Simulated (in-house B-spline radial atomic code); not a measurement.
## Removing one electron from Db103+

Closed shell 1s2. Computed with a B-spline radial code for spherical atoms: Koopmans values of Dirac-Hartree-Fock plus a diagonal self-energy, in second order or with its direct term screened (direct RPA, with the hole-particle interaction, or full time-dependent Hartree-Fock), linearised in energy; no-pair Dirac-Coulomb Hamiltonian, finite nucleus. Shifts add to the Koopmans value (the ΔSCF shift is orbital relaxation alone); the final value takes TDHF screening with Breit and QED.

Command:
```bash
python run_mb.py task.json out
```
Settings (nuclear radius in fm, box in bohr, cutoff in hartree):
```
basis_form          2
Z                   105
core_configuration  1s2
rms_radius          5.95995
mass_number         268
speed_of_light      137.036
box_radius          1.544
lmax                7
intervals           54
virtual_cutoff      44100.0
```

Cost of the run: 0.3 s on 1 thread of Intel(R) Xeon(R) 6975P-C, with other jobs on the host.

Energies in eV:

```tsv
subshell	Koopmans	ΔSCF shift	second order	direct RPA	hole-particle	TDHF	Breit + QED	final
1s1/2	179458.39	-3.113	?	?	?	?	?	?
```

What does the self-energy do to 1s1/2?

It shifts the removal energy by -1.406 eV in second order, -1.356 with direct RPA, -1.407 with the hole-particle term and -1.418 with TDHF screening (quasi-particle weight 1.000); Breit and QED add -949.715 eV. The final value is 178507.25 eV, against 178505 ± 10 eV (NIST, tabulated theory). Recoil and two-electron QED terms are left out.
